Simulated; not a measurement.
Results of a calculation; reference values are marked as such.
Og, configuration [Rn] 5f14 6d10 7s2 7p5 7d1 (a chosen configuration; the ground configuration is not known). Level of theory: Dirac Kohn-Sham, LDA (Slater exchange, Perdew-Wang correlation), spin-unpolarised, spherical densities, finite nucleus; open shells are shared between the two j in proportion to 2j + 1; Fermi nuclear charge, rms radius 6.14 fm (estimated from 0.836 A^(1/3) + 0.57 fm) (a radial shooting solver on a logarithmic mesh with Libxc functionals).

Unscreened Slater integrals over Kohn-Sham orbitals (eV). Large and small components are both included.

integral           value
F0(7d5/2,7d5/2)   3.3310
F2(7d5/2,7d5/2)   1.6041
F4(7d5/2,7d5/2)   1.0127
F0(7d5/2,7d3/2)   3.5214
F2(7d5/2,7d3/2)   1.6808
G2(7d5/2,7d3/2)   1.6718
G4(7d5/2,7d3/2)   1.0555
F0(7d5/2,7p3/2)   4.4157
F2(7d5/2,7p3/2)   1.3793
G1(7d5/2,7p3/2)   1.1111
G3(7d5/2,7p3/2)  0.68333
F0(7d5/2,7p1/2)   4.5149
G3(7d5/2,7p1/2)  0.24741
F0(7d3/2,7d3/2)   3.7509
F2(7d3/2,7d3/2)   1.8030
F0(7d3/2,7p3/2)   4.9119
F2(7d3/2,7p3/2)   1.7419
G1(7d3/2,7p3/2)   1.6071
G3(7d3/2,7p3/2)  0.98098
F0(7d3/2,7p1/2)   5.0603
G1(7d3/2,7p1/2)  0.61638
F0(7p3/2,7p3/2)   8.7564
F2(7p3/2,7p3/2)   4.7689
F0(7p3/2,7p1/2)   9.9023
G2(7p3/2,7p1/2)   4.1698
F0(7p1/2,7p1/2)   11.967

Run time: the run behind this took 0.31 s of wall time on one thread (processor not recorded).
